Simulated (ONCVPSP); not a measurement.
**Cm (Z = 96): one change to an ONCV potential, before and after**

Cm, optimised norm-conserving Vanderbilt (ONCV), made with ONCVPSP 4.0.1 (PBE, non-relativistic). Core [Xe] 4f14, reference 5d10 5f7 6s2 6p6 6d1 (charge +2). Waves: 6s: rc 2.10 bohr, ncon 4, nbas 8, qcut 4.8 1/bohr, 3 projectors, debl 3.3 Ha; 6p: rc 1.90 bohr, ncon 4, nbas 8, qcut 3.8 1/bohr, 2 projectors, debl 2.2 Ha; 5d+6d: rc 1.30 bohr, ncon 5, nbas 9, qcut 11.5 1/bohr, 2 projectors; 5f: rc 1.30 bohr, ncon 5, nbas 9, qcut 12 1/bohr, 3 projectors, debl 1.5 Ha. Local part: polynomial inside 1.30 bohr (lpopt 3, dvloc0 0 Ha). Core correction: Teter function, fcfact 4.5, rcfact 1.7.

All-electron outer shells of the reference configuration (PBE, non-relativistic, ld1.x):

```tsv
shell	level (eV)	outermost node (bohr)	outermost maximum (bohr)
5d	-139.14	0.40	0.73
6s	-52.02	0.83	1.43
6p	-36.69	0.86	1.57
5f	-27.35	0.39	0.87
6d	-15.32	0.97	2.06
```

Change: d: rc 1.78.

Cutoffs: the cutoffs (Ha) at which the residual kinetic energy of the hardest occupied pseudo-wave falls to 1 and 0.1 mHa per electron; they do not see the model core or the augmentation charge, which bear on the density cutoff. Errors are all-electron minus pseudo energies relative to the spin-unpolarised reference configuration.

Problem. How do hardness, ghosts and transferability respond?

Solution. The potential gets neither clearly harder nor softer (63 Ha and 72 Ha → 63 Ha and 72 Ha); the f channel sets the loose cutoff, while the largest relative change is in d, which becomes softer; the errors of the 4 common tests hardly move; neither file shows a bound ghost.

| quantity | base | changed |
| --- | --- | --- |
| cutoff, loose | 63 Ha | 63 Ha |
| cutoff, tight | 72 Ha | 72 Ha |
| loose cutoff by channel | s 9.9 Ha, p 47 Ha, d 51 Ha, f 63 Ha | s 9.9 Ha, p 47 Ha, d 44 Ha, f 63 Ha |
| bound ghosts | none | none |
| GHOST(+) flags under 300 eV | s at 22.6 eV, p at 91.7 eV | s at 22.6 eV, p at 91.7 eV |
| error for 5d10 5f7 6s2 6p6 6d1 7s2, meV [ΔE -16.47 eV] | -0.2 | -0.2 |
| error for 5d10 5f7 6s2 6p6 6d1 7s1, meV [ΔE -10.66 eV] | +0.1 | +0.1 |
| error for 5d10 5f7 6s2 6p6 6d0, meV [ΔE 19.70 eV] | -2.2 | -2.0 |
| error for 5d10 5f7 6s2 6p6 6d1 7s1.5, meV [ΔE -14.14 eV] | 0.0 | 0.0 |
| s: phases at 2.13 bohr within 0.05 rad from the reference energy up to (Ha; the scan ends near 5) | to the end of the scan | to the end of the scan |
| p: phases at 1.92 bohr within 0.05 rad from the reference energy up to (Ha; the scan ends near 5) | 2.7 | 2.7 |
| f: phases at 1.32 bohr within 0.05 rad from the reference energy up to (Ha; the scan ends near 5) | to the end of the scan | to the end of the scan |
| rms error of d²Exc/dni dnj with the model core, mHa | 1.24 | 1.25 |

Of two timed runs behind this, the shorter took 8.3 s of wall time and the longer 8.7 s, on one thread (processor not recorded).
